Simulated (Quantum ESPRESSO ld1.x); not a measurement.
Species: the plutonium ion Pu3+. Configuration: [Rn] 5f3 6d1.5 7p0.5 (fractional occupations, a model configuration). All-electron calculation, scalar-relativistic Kohn-Sham, LDA (Slater exchange, Perdew-Wang correlation), spin-polarised, spherical densities, point nucleus; open shells are filled with parallel spins first. Program: ld1.x of Quantum ESPRESSO 7.5.

X-ray form factor f0, the Fourier transform of the density (f0(0) = 91):

sin(theta)/lambda (1/angstrom),f0 (electrons)
0.05,89.915
0.1,87.016
0.15,83.045
0.2,78.651
0.25,74.240
0.3,70.047
0.4,62.677
0.5,56.591
0.6,51.413
0.8,42.906
1,36.361
1.25,30.112
1.5,25.167
2,18.220

The calculation behind this needed 1.1 s of wall time on one thread of Intel Xeon at 2.6 GHz. The host was shared, so the time is rough.
